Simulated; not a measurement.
Polarisabilities and homonuclear dispersion coefficients (atomic units). Method: scalar-relativistic Kohn-Sham, PBE, spin-polarised, spherical densities, finite nucleus; open shells are filled with parallel spins first (spin-orbit coupling, left out, can overturn this in heavy ions); Fermi nuclear charge, rms radius of each element as measured or else 0.836 A^(1/3) + 0.57 fm; computed with a radial shooting solver on a logarithmic mesh with Libxc functionals. Response by self-consistent Sternheimer equations with the Hartree and adiabatic LDA kernel, the relativistic mass of each level held fixed and spin-orbit coupling left out. For heavy and open-shell atoms this level of theory can miss by tens of per cent. "Uncoupled" leaves out the induced potential. Quadrupole and octupole values are given only where no p, d or f shell is open.

species     configuration  alpha1 (bohr^3)  alpha1, uncoupled  alpha2 (bohr^5)  alpha3 (bohr^7)     C6      C8  recommended alpha1
Bi2+             [Hg] 6p1            15.90              26.98                -                -  117.5       -                   -
S2+          [Ne] 3s2 3p2            7.214              11.95                -                -  26.00       -                   -
Gd       [Xe] 4f7 5d1 6s2            147.2              291.4                -                -   2251       -          158 +/- 20
No          [Rn] 5f14 7s2            109.2              187.0             2150            47690   1471  142900           110 +/- 6
Pb+              [Hg] 6p1            27.74              44.61                -                -  236.2       -                   -

Recommended values: Schwerdtfeger and Nagle, table of static dipole polarisabilities (2023 update), measured or computed.

Timing: 5 timed runs behind this took 0.65 to 4.3 s of wall time each (median 2.7 s), on one thread (processor not recorded).
